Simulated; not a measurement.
Task: Spin polarisation of the 6s1 shell in Hg+. Start: [Xe] 4f14 5d10 6s(up 0.5, down 0.5); electrons of 6s are moved from spin down to spin up, other shells keep equal spins. Method: scalar-relativistic Kohn-Sham, PBE, spin-polarised, spherical densities, finite nucleus; Fermi nuclear charge, rms radius of each element as measured or else 0.836 A^(1/3) + 0.57 fm; computed with a radial shooting solver on a logarithmic mesh with Libxc functionals. Estimate the energy gained and the exchange splitting at a moment of 1 Bohr magnetons.

Result: At moment 1 the spin-polarisation energy is -0.206 eV and the 6s exchange splitting 0.830 eV, that is 0.830 eV per Bohr magneton; E = -I m^2/4 would give I = 0.826 eV.

Of two timed runs behind this, the shorter took 0.35 s of wall time and the longer 0.39 s, on one thread (processor not recorded).
